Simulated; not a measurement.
Numerical settings for the bohrium ion Bh+, [Rn] 5f14 6d4 7s2. Calculated with a radial shooting solver on a logarithmic mesh with Libxc functionals: scalar-relativistic Kohn-Sham, PBE, spin-polarised, spherical densities, point nucleus; open shells are filled with parallel spins first (spin-orbit coupling, left out, can overturn this in heavy ions). The defaults (mesh step 0.008 in ln r, mesh end at 40 bohr or more with all orbitals vanishing there, Anderson mixing 0.5 over 9 steps, residual threshold near 1e-9 with the energy settled to 1e-9 hartree or 1e-11 of itself, here a cap of 71 iterations) give E = -41568.930 hartree and 7s at -13.813 eV in 14 iterations. Times are rough (one thread of a shared host). Changes against that run (0 stands for a change within the tolerance of the run):

| setting | iterations | converged | E (mhartree) | e(7s) (meV) | CPU (s) |
|---|---|---|---|---|---|
| mesh step in ln r 0.08 | 2 | no | diverged | - | 0.04 |
| mesh step in ln r 0.05 | 14 | yes | +0.607 | +0.0331 | 0.13 |
| mesh step in ln r 0.2 | 4 | no | diverged | - | 0.02 |
| mesh end (bohr) 5 | 15 | yes | +77.4 | +1.65e+03 | 0.55 |
| mesh end (bohr) 20 | 14 | yes | 0 | 0 | 0.47 |
| residual threshold 0.01 | 11 | yes | 0 | -0.19 | 0.35 |
| residual threshold 1e-16 | 71 | no | 0 | 0 | 0.9 |
| mixing 2.5 | 15 | yes | 0 | 0 | 0.46 |
| linear mixing, mixing 1 | 71 | no | +2.94e+05 | -6.02e+05 | 5.7 |
| linear mixing, mixing 0.5 | 31 | yes | 0 | 0 | 0.72 |
| mixing history 2 | 21 | yes | 0 | 0 | 0.54 |
| iteration cap 8 | 8 | no | +0.0209 | +1.82 | 0.26 |

Settings that end as converged yet miss the energy by more than 1 mhartree: mesh end (bohr) 5 (+0.0774 hartree). A mesh that ends early acts as a hard wall.

Hardware used for the timed runs behind this: one thread of Intel Xeon Platinum 8488C. The machines were shared with other jobs.
